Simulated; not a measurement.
Species: Br$_{2}$, charge 0, singlet. Br2 (molecular bromine, SMILES BrBr).
B3LYP-D3(BJ)/def2-TZVP minimum from the program:
```
Br
Br 1 2.3157
```

Wanted: atomisation energy (electronic, to ground-state atoms), in kcal/mol. UHF or UKS for unpaired electrons; spin-orbit terms are left out. Cores are frozen in correlated methods (noble-gas shells, and filled d and f shells in the p block). No relativity. CBS(X,Y): correlation extrapolated as X^-3, Hartree-Fock from the larger set (Q,5: extrapolated as (X+1)exp(-9√X)). A bracket is a step between two methods taken in the basis named. Spin-orbit terms, left out, reach several kcal/mol for Br and I, and more for heavier atoms.

CCSD(T)/CBS(cc-pVQZ,cc-pV5Z) + [CCSDT(Q) - CCSD(T)]/cc-pVQZ + [CCSDTQ - CCSDT(Q)]/cc-pVDZ gives 52.4 kcal/mol.

### Question
What does PBE/def2-TZVPD give here, and how do the other levels compare?

### Answer
PBE gives 57.7 kcal/mol, 5.3 kcal/mol above it. Differences of the others: r2SCAN/def2-TZVPD 0.9; B3LYP/def2-TZVPD -3.4; PBE0/def2-TZVPD -0.2; wB97M-V/def2-TZVPD -3.3; CCSD(T)/CBS(cc-pVQZ,cc-pV5Z) -0.2 kcal/mol.
